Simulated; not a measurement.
Frontier orbitals of C$_{5}$H$_{11}$F$_{3}$Si, SMILES `CC(C)(C)C[Si](F)(F)F`.

```json
{"atom": "C1", "x (Å)": "-0.582", "y (Å)": "0.928", "z (Å)": "-1.207"}
{"atom": "C2", "x (Å)": "-0.468", "y (Å)": "0.238", "z (Å)": "0.149"}
{"atom": "C3", "x (Å)": "-1.871", "y (Å)": "-0.028", "z (Å)": "0.692"}
{"atom": "C4", "x (Å)": "0.280", "y (Å)": "1.142", "z (Å)": "1.125"}
{"atom": "C5", "x (Å)": "0.250", "y (Å)": "-1.118", "z (Å)": "0.008"}
{"atom": "Si6", "x (Å)": "1.979", "y (Å)": "-1.195", "z (Å)": "-0.614"}
{"atom": "F7", "x (Å)": "2.156", "y (Å)": "-0.618", "z (Å)": "-2.075"}
{"atom": "F8", "x (Å)": "2.450", "y (Å)": "-2.703", "z (Å)": "-0.665"}
{"atom": "F9", "x (Å)": "3.016", "y (Å)": "-0.428", "z (Å)": "0.299"}
{"atom": "H10", "x (Å)": "-1.098", "y (Å)": "0.293", "z (Å)": "-1.932"}
{"atom": "H11", "x (Å)": "0.397", "y (Å)": "1.181", "z (Å)": "-1.622"}
{"atom": "H12", "x (Å)": "-1.152", "y (Å)": "1.856", "z (Å)": "-1.112"}
{"atom": "H13", "x (Å)": "-1.829", "y (Å)": "-0.519", "z (Å)": "1.668"}
{"atom": "H14", "x (Å)": "-2.423", "y (Å)": "0.908", "z (Å)": "0.809"}
{"atom": "H15", "x (Å)": "-2.439", "y (Å)": "-0.672", "z (Å)": "0.015"}
{"atom": "H16", "x (Å)": "1.277", "y (Å)": "1.401", "z (Å)": "0.762"}
{"atom": "H17", "x (Å)": "0.394", "y (Å)": "0.662", "z (Å)": "2.101"}
{"atom": "H18", "x (Å)": "-0.271", "y (Å)": "2.074", "z (Å)": "1.274"}
{"atom": "H19", "x (Å)": "0.264", "y (Å)": "-1.628", "z (Å)": "0.980"}
{"atom": "H20", "x (Å)": "-0.332", "y (Å)": "-1.773", "z (Å)": "-0.654"}
```

Charge 0, multiplicity 1. The structure was optimised at the PBE0-D4/def2-TZVP level. It is one conformer, not always the lowest. Basis def2-TZVPP.

```
functional  HOMO (eV)  LUMO (eV)  gap (eV)
       PBE      -7.75      -0.26      7.49
      PBE0      -9.12       0.56      9.68
 CAM-B3LYP     -10.54       1.36     11.90
   ωB97X-V     -11.51       2.42     13.93
   ωB97M-V     -11.39       2.04     13.43
```

Against PBE, PBE0 changes HOMO and LUMO by −1.37 and +0.82 eV, ωB97M-V by −3.64 and +2.30 eV. A gap of 7.49 eV thus becomes 13.42 eV for the same molecule, so an orbital gap means little without its functional. A positive LUMO is unbound and depends on the basis.

Wall times of runs on this molecule (20 atoms): PBE0-D4/def2-TZVPP single point, 2.7 s; B97M-V/def2-TZVPP single point, 3.8 s; wB97X-V/def2-TZVPP single point, 4.2 s; wB97M-V/def2-TZVPP single point, 6 s; PBE0-D4/def2-TZVP relaxation, 18 s. They ran on one NVIDIA H100 GPU, with 4 threads of AMD EPYC 7R13. The hosts and some GPUs were shared, so the times are rough. The program was a development build.
